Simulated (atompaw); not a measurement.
# Al: PAW (atompaw) pseudisation with PBEsol, scalar-relativistic reference atom.

Input for atompaw 4.2.0.5:

```
Al 13
GGA-PBESOL scalarrelativistic loggrid 1500 logderivrange -3 5 201
3 3 0 0 0 0
3 1 0.5
0 0 0
c
c
v
c
v
1
2.70 2.35 2.70 2.10
y
2.2
n
y
3.75
n
bloechl sinc
2 1 ultrasoft
PWSCFOUT
UPFDX 0.0125d0 UPFXMIN -7.d0 UPFZMESH 13.d0
END
```

Command:

```bash
atompaw < Al.input > Al.log
```

Resulting log (summary file):

```
Completed calculations for Al (AE)

 Exchange-correlation type: GGA, Perdew-Burke-Ernzerhof modified (PBEsol)

 Radial integration grid is logarithmic
 r0 =   6.0512684E-04 h =   7.8666489E-03   n =      1500 rmax =   8.0000000E+01

 Scalar relativistic calculation

 AEatom converged in  22 iterations
   nz     =  13.00
   delta  =       8.120523859428E-18

 All Electron Orbital energies:
  n  l      occupancy      energy
  1  0      2.0000000E+00 -1.1110949E+02
  2  0      2.0000000E+00 -8.2085880E+00
  3  0      2.0000000E+00 -8.1267520E-01
  2  1      6.0000000E+00 -5.3933275E+00
  3  1      5.0000000E-01 -4.1716103E-01

 Total energy
   Total                    :     -484.23986951851737

 ---
 Completed calculations for Al (SC)

 Exchange-correlation type: GGA, Perdew-Burke-Ernzerhof modified (PBEsol)

 Radial integration grid is logarithmic
 r0 =   6.0512684E-04 h =   7.8666489E-03   n =      1500 rmax =   8.0000000E+01

 Scalar relativistic calculation

 SCatom converged in   2 iterations
   nz     =  13.00
   delta  =       8.002869103760E-17

 Valence Electron Orbital energies:
  n  l      occupancy      energy
   3  0      2.0000000E+00 -8.1267520E-01
   3  1      5.0000000E-01 -4.1716103E-01

 Total energy
   Total                    :     -484.23986951872513
   Valence                  :      -38.06564949724014

 PAW parameters:
       lmax =            1
         rc =    2.7159787949378997
        irc =         1070
   rc_shape =    2.3573045585510157
    rc_vloc =    2.7159787949378997
    rc_core =    2.1114097624791648
   Vloc: Non norm-conserving form with l= 2;e=   1.0000E+00
   Projector type: Bloechl + Gram-Schmidt ortho.
   Sinc^2 compensation charge shape zeroed at   2.3573E+00

 Number of basis functions     4
 No.   n  nodes  l      Energy         Cp coeff         Occ
  1    3    2    0   -0.8126752E+00 -0.6861305E+01  0.2000000E+01
  2  999    3    0    0.2200000E+01 -0.1046445E+02  0.0000000E+00
  3    3    1    1   -0.4171610E+00 -0.3574694E+01  0.5000000E+00
  4  999    2    1    0.3750000E+01 -0.7486443E+01  0.0000000E+00

 Eigenvalues of overlap operator (in the basis of projectors):
    1        7.40310946E-02
    2        2.52761260E-01
    3        4.14889981E-01
    4        2.17462724E+00

 Orbital leakage outside PAW augmentation regions
   orb  is_core?  %out_of_sphere
   1 0    T          -0.00
   2 0    T           0.00
   3 0    F          34.46
   2 1    T           0.01
   3 1    F          57.12

 Summary of PAW energies
   Total valence energy     :    -38.06564857146049
   Smooth energy            :     -3.81760993819726
   One center               :    -34.24803863326323
   Smooth kinetic           :      3.64005854920757
   Vloc energy              :     -6.14553521743045
   Smooth exch-corr         :     -3.29226875222480
   One-center xc            :    -32.38400753082269
```

The run took about 1.8 s on one core of a shared server CPU.
